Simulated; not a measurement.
Reactions of CH₇BOSSi, SMILES `O[SiH2]CBS`.

Computed with an electronic-structure code on PBE0-D4/def2-TZVP structures; ΔE is electronic, products minus reactants. CCSD(T)/CBS adds triple-zeta CCSD(T) − MP2 to the extrapolated MP2 energy (def2 sets, frozen cores). This one scheme is used for every species. For Ge outer-core shells are correlated without core-valence functions, which leaves a few kJ/mol of doubt a bond. Scalar relativity is left out up to krypton. Each species was taken in one conformer, which may not be the lowest.

| reaction | CCSD/CBS(def2) (kJ/mol) |
| --- | --- |
| `O[SiH2]CBS` + CH₃OH → `COBS` + `C[SiH2]O` | -110 |
| `O[SiH2]CBS` + `[OH][GeH3]` → `O[SiH2][CH2][GeH2][OH]` + `BS` | -6 |
| `O[SiH2]CBS` + `NC=O` → `O=CN[SiH2]O` + `CBS` | -64 |
| `O[SiH2]CBS` + `C[SiH](O)F` → `C[SiH](F)O[SiH2]O` + `CBS` | -122 |
| `O[SiH2]CBS` + `[OH][AlH2]` → `O[SiH2][O][AlH2]` + `CBS` | -124 |
| `O[SiH2]CBS` + `O[SiH2]F` → `F[SiH2]OBS` + `C[SiH2]O` | -100 |
| `O[SiH2]CBS` + `N=C=O` → `O=C=N[SiH2]O` + `CBS` | -95 |
| `O[SiH2]CBS` + `O[SiH2][SiH3]` → `O[SiH2]O[SiH2][SiH3]` + `CBS` | -121 |
| `O[SiH2]CBS` + H₂S → `O[SiH2]CS` + `BS` | 69 |
| `O[SiH2]CBS` + SiH₄ → `[SiH3]CBS` + `O[SiH3]` | 8 |

(1) Give the CCSD(T)/CBS values in the same order. (Estimate.)

Largest T1 diagnostic: 0.018, for `N=C=O`.

Answers

(1) The calculation gave: -108, -7, -63, -119, -120, -97, -91, -118, 69, 8 kJ/mol.

Wall-clock times of runs on species here (3 to 13 atoms): PBE0-D4/def2-TZVP relaxation (25 runs), 0.6 s to 2.5 min each on 2 to 4 threads, plus one NVIDIA H100 GPU for 2 of the runs; PBE0-D4/def2-TZVP vibrational analysis (19 runs), 2.9 s to 3.5 min each on 2 to 4 threads. They ran on various AMD EPYC, Arm Neoverse and Intel Xeon processors (where recorded). Some hosts and some GPUs were shared with other jobs. The program was a development build.
